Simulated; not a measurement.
One elementary step

Start structure (C2H11GeN, singlet), relaxed at PBE0-D4/def2-TZVP:

Ge1  (-0.457, 2.064, -1.030)
H2  (-1.873, 1.538, -0.767)
H3  (0.222, 1.298, -2.172)
H4  (-0.578, 3.542, -1.467)
H5  (0.394, 2.029, 0.247)
H6  (-0.635, -1.475, -0.652)
N7  (-0.135, -0.838, -0.046)
C8  (1.280, -1.125, -0.078)
C9  (-0.692, -0.877, 1.286)
H10  (1.635, -1.129, -1.110)
H11  (1.551, -2.086, 0.388)
H12  (1.821, -0.336, 0.454)
H13  (-1.769, -0.699, 1.245)
H14  (-0.248, -0.078, 1.887)
H15  (-0.516, -1.828, 1.816)
(Å)

The step: C₂H₇N (CNC) + GeH₄ → C₂H₉GeN ([CH3][N]([CH3])[GeH3]) + H₂; bonds formed: Ge1–N7, H2–H6; bonds broken: Ge1–H2, H6–N7. Basis: def2-TZVPP and def2-QZVPP; cores frozen in the correlated methods. Filled d shells of the heavier atoms are correlated. The def2 sets are not built for correlating such inner shells, so the correlated values are less sure here. Extrapolation: Hartree–Fock as exp(−7.88 √X), correlation as X^−2.97. Energies below are by CCSD(T) at an estimated basis limit (MP2 extrapolated from triple and quadruple zeta, plus CCSD(T) − MP2 in triple zeta).

(1) What are the electronic barrier and the energy of the step, from the start structure to the end structure? (Judge from chemistry; the value comes from the calculation.)

T1 diagnostic: at most 0.012.

Results:

(1) Computed: Barrier 49.32 kcal/mol; step energy 6.95 kcal/mol (uphill); reverse barrier, their difference, 42.37 kcal/mol. Barrier and step energy count from the start structure, the reverse barrier from the end structure.

The saddle point: One imaginary mode of 1275i cm⁻¹.
```
  pair  start (Å)  saddle (Å)  end (Å)
Ge1–N7       3.08        1.99     1.84
 H2–H6       3.26        1.17     0.75
Ge1–H2       1.53        2.12     4.48
 H6–N7       1.01        1.19     2.51
```

Zero-point energy (harmonic, PBE0-D4): ZPE is 77.76 kcal/mol at the start and 74.43 kcal/mol at the saddle, so the barrier goes from 49.32 to 46.00 kcal/mol.

Labels in which every atom is bracketed show which atoms are joined, not bond orders.

For scale, one of the runs: CCSD(T)/def2-TZVPP, 295 basis functions, launched by `dft run in.yaml --threads 8 --pin off --events-out ev --progress --plain --max-ram 19148MiB`. Hardware: 8 CPU threads of an Arm Neoverse V2, shared host. Wall time 4.5 min; peak host memory 9.6 GiB.
